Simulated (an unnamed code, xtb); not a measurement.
Ranking isomers of C6H11F

9 gas-phase structures of C6H11F, from a drawn sample of its isomers (lower ones may exist). Each was relaxed with GFN2-xTB; where two conformers were screened, the lower at r2SCAN-D4/def2-SVP is listed:

A. `C[C@@H]1C[C@H]1CCF`, a singlet
B. `CC[C@H]1C[C@H](F)C1`, a singlet
C. `FCCC1CCC1`, a singlet
D. `C[C@@H]1CCC[C@@H]1F`, a singlet
E. `CC1(F)CCCC1`, a singlet
F. `CC[C@@H]1CC[C@@H]1F`, a singlet
G. `CC/C(C)=C(\C)F`, a singlet
H. `C[C@@H]1CC[C@@H](F)C1`, a singlet
I. `CCC/C=C(/C)F`, a singlet

**Question.** Estimate their order in r2SCAN-D4/def2-SVP energy at these geometries, lowest first.

**Answer.** Calculated order at r2SCAN-D4/def2-SVP: E (0.0), D (3.0), H (3.7), G (16.2), I (17.0), F (23.3), B (24.3), A (27.0), C (28.5) kcal/mol. Less than 1 kcal/mol parts D and H; G and I; F and B, so the order within those pairs means little.

Energies above the lowest of each column, in kcal/mol; the last columns are at PBE-D3(BJ)/def2-SVP geometries and were run for some of them only (a dash: not run or not comparable):

```csv
structure,GFN2-xTB,HF/STO-3G,r2SCAN-D4/def2-SVP,PBE-D3(BJ)/def2-SVP,CCSD(T)/def2-SVP + ΔMP2/def2-TZVPP
E,0.1,0.0,0.0,0.0,0.0
D,1.2,1.6,3.0,2.7,3.1
H,0.0,1.2,3.7,2.9,3.0
G,22.1,38.7,16.2,14.6,–
I,24.3,39.3,17.0,15.8,–
F,17.4,24.1,23.3,–,–
B,16.4,24.2,24.3,–,–
A,24.6,43.7,27.0,–,–
C,19.1,28.9,28.5,–,–
```

Every level run on E puts it lowest or level with the lowest. CCSD(T)/def2-SVP + ΔMP2/def2-TZVPP orders those it was run on as E (0.0), H (3.0), D (3.1) kcal/mol. Less than 1 kcal/mol parts H and D, so the order within that pair means little. Flexible structures stand in one conformer each, not always the lowest. Frequencies (GFN2-xTB) were run for D, E, H alone. ΔMP2 is the change of the MP2 energy from the smaller to the larger basis.

Over these structures GFN2-xTB departs from r2SCAN-D4/def2-SVP by 4.3 kcal/mol on average once a common shift is removed. The r2SCAN-D4/def2-SVP energy: about 2 s on a shared host (unnamed code, xtb 6.7.1).

Hardware used for the timed runs behind this: 4 threads of Arm Neoverse V1. The machines were shared with other jobs. The unnamed code was a development build.
